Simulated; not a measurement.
## Molecular dynamics of C₂H₁₀N₂O₂Si

Input:

```yaml
crystal:
  periodic: [false, false, false]
  atoms:
    - { symbol: Si, position_ang: [-0.219289, -0.384212, -0.182898] }
    - { symbol: O, position_ang: [-1.009069, -0.879176, 1.265854] }
    - { symbol: C, position_ang: [-1.018625, -0.108271, 2.489718] }
    - { symbol: H, position_ang: [-1.568248, -0.688643, 3.233581] }
    - { symbol: H, position_ang: [0.002176, 0.069201, 2.851807] }
    - { symbol: H, position_ang: [-1.5147, 0.860616, 2.347859] }
    - { symbol: "N", position_ang: [1.478264, -0.037931, -0.113827] }
    - { symbol: H, position_ang: [2.181627, -0.754292, -0.036533] }
    - { symbol: H, position_ang: [1.820149, 0.909729, -0.137247] }
    - { symbol: O, position_ang: [-0.843558, 1.161343, -0.617934] }
    - { symbol: C, position_ang: [-2.244724, 1.434621, -0.851164] }
    - { symbol: H, position_ang: [-2.833022, 1.315557, 0.067587] }
    - { symbol: H, position_ang: [-2.320592, 2.468001, -1.194999] }
    - { symbol: H, position_ang: [-2.655042, 0.767505, -1.619846] }
    - { symbol: "N", position_ang: [-0.573329, -1.729071, -1.218318] }
    - { symbol: H, position_ang: [-1.252894, -2.426069, -0.957887] }
    - { symbol: H, position_ang: [-0.127823, -1.865509, -2.110955] }
basis:
  gaussian: { orbitals: "6-31G" }
hamiltonian:
  xc: b3lyp
  dispersion: d4
md:
  timestep: 0.5
  n_steps: 132
  ensemble: nvt_langevin
  temperature: 1000.0
  initial_velocities: maxwell_boltzmann
  seed: 517579
  friction: 0.02
```

Launched with:

```bash
$ dft run input.yaml --threads 1 --pin off --max-ram 2048MiB --backend cpu --events-out ev --progress --plain --runs-dir out
```

It starts from a relaxed structure.

Output, in part (step lines, the closing report, with atoms numbered from 0):

```
md step     0: t =     0.00 fs  T =   941.2 K  F+E_penalty+E_count = -17188.69765104 eV  E_kin = 2.068160 eV  (26 SCF iters)
[... lines left out ...]
Total energy: -17187.14945603 eV, -631.6160926408 hartree
Atom 0 at    -0.226148    -0.511639    -0.147884 Å, force    -0.337639     3.059798    -1.445262 eV/Å
Atom 1 at    -1.118384    -0.910140     1.170232 Å, force    -1.048931    -1.717164     1.664426 eV/Å
Atom 2 at    -0.803689    -0.264079     2.420015 Å, force     0.916262    -0.803856     1.373141 eV/Å
Atom 3 at    -1.323701    -0.875097     3.288020 Å, force     1.515420     1.206425    -1.651489 eV/Å
Atom 4 at     0.370165    -0.119461     2.434703 Å, force    -2.205698    -0.643845     0.840121 eV/Å
Atom 5 at    -1.188659     0.740098     2.381777 Å, force    -0.471810     0.601621     0.240681 eV/Å
Atom 6 at     1.336592     0.089577     0.272623 Å, force    -0.070767     2.610702    -0.958645 eV/Å
Atom 7 at     2.111113    -0.355395     0.687081 Å, force     0.884953    -0.534782     0.340319 eV/Å
Atom 8 at     1.396790     1.157852     0.170180 Å, force    -0.005873    -2.432570     0.278196 eV/Å
Atom 9 at    -0.901181     1.213741    -0.300473 Å, force     0.530509    -1.497640    -0.783909 eV/Å
Atom 10 at    -1.980900     1.810217    -1.058385 Å, force     1.549396    -1.028538    -2.291463 eV/Å
Atom 11 at    -2.827652     1.966736    -0.454625 Å, force    -1.508003    -0.250361     0.822020 eV/Å
Atom 12 at    -1.630571     2.799300    -1.348661 Å, force     0.088035     0.261299    -0.267354 eV/Å
Atom 13 at    -2.235890     1.245601    -2.062988 Å, force     0.253759     0.815746     1.884755 eV/Å
Atom 14 at    -0.352111    -1.711616    -1.406469 Å, force     0.304325     1.069230     0.395362 eV/Å
Atom 15 at    -1.265077    -1.867977    -1.799896 Å, force     0.123898    -0.591232    -0.297693 eV/Å
Atom 16 at     0.485816    -1.938214    -1.931083 Å, force    -0.517837    -0.124833    -0.143206 eV/Å
Dipole moment:     0.295799    -0.003312    -0.307475 e Å
```

The steps, from the saved trajectory:

| time (fs) | T (K) | potential energy less start (eV) |
| --- | --- | --- |
| 0 | 941 | 0.000 |
| 2 | 682 | 0.510 |
| 4 | 567 | 0.895 |
| 6 | 667 | 0.801 |
| 8 | 596 | 0.960 |
| 10 | 691 | 0.866 |
| 12 | 826 | 0.752 |
| 14 | 602 | 1.208 |
| 16 | 508 | 1.332 |
| 18 | 589 | 1.299 |
| 20 | 555 | 1.568 |
| 22 | 735 | 1.220 |
| 24 | 705 | 1.210 |
| 26 | 575 | 1.483 |
| 28 | 653 | 1.263 |
| 30 | 626 | 1.305 |
| 32 | 599 | 1.670 |
| 34 | 752 | 1.212 |
| 36 | 624 | 1.364 |
| 38 | 696 | 1.327 |
| 40 | 776 | 1.360 |
| 42 | 606 | 1.702 |
| 44 | 643 | 1.671 |
| 46 | 641 | 1.767 |
| 48 | 779 | 1.623 |
| 50 | 730 | 1.514 |
| 52 | 775 | 1.584 |
| 54 | 766 | 1.597 |
| 56 | 988 | 1.424 |
| 58 | 813 | 1.416 |
| 60 | 808 | 1.500 |
| 62 | 677 | 1.699 |
| 64 | 742 | 1.513 |
| 66 | 760 | 1.548 |

The run went to its last step. The mean temperature of the second half is 26 % below the set value. A run of 0.066 ps of so small a system gives no equilibrium averages. Limits of this set-up: no polarisation functions.

The same pairs are bonded in the first frame and the last. Pairs count as bonded within 1.25 times the sum of covalent radii (0.12 Å more for H–H).

Last frame:

```xyz
17
Properties=species:S:1:pos:R:3
Si -0.226 -0.512 -0.148
O -1.118 -0.910 1.170
C -0.804 -0.264 2.420
H -1.324 -0.875 3.288
H 0.370 -0.119 2.435
H -1.189 0.740 2.382
N 1.337 0.090 0.273
H 2.111 -0.355 0.687
H 1.397 1.158 0.170
O -0.901 1.214 -0.300
C -1.981 1.810 -1.058
H -2.828 1.967 -0.455
H -1.631 2.799 -1.349
H -2.236 1.246 -2.063
N -0.352 -1.712 -1.407
H -1.265 -1.868 -1.800
H 0.486 -1.938 -1.931
```

Time of the run: 15 min on 1 thread of Arm Neoverse V2 (shared host), peak memory 0.23 GiB.
